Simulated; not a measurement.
The gradient vanishes at this geometry of H2S2Si (point group C1).

```xyz
5

S      0.0610     0.2470     0.6402
S     -1.6408     0.5858    -0.5573
Si     1.5606    -0.3162    -0.7394
H     -2.4607    -0.2267     0.1549
H      2.4800    -0.2899     0.5016
```
Charge 0, spin multiplicity 1.

**Question.** Minimum or saddle, according to PBE-D3(BJ)/def2-TZVP, restricted?

**Answer.** Minimum. Harmonic wavenumbers (cm⁻¹): 106, 161, 437, 461, 499, 712 (the lowest ones). The finite-difference Hessian keeps the D3 coordination weights fixed. Another start of this set ends 1.73 eV lower at this level (S=[SiH]S; Cs).
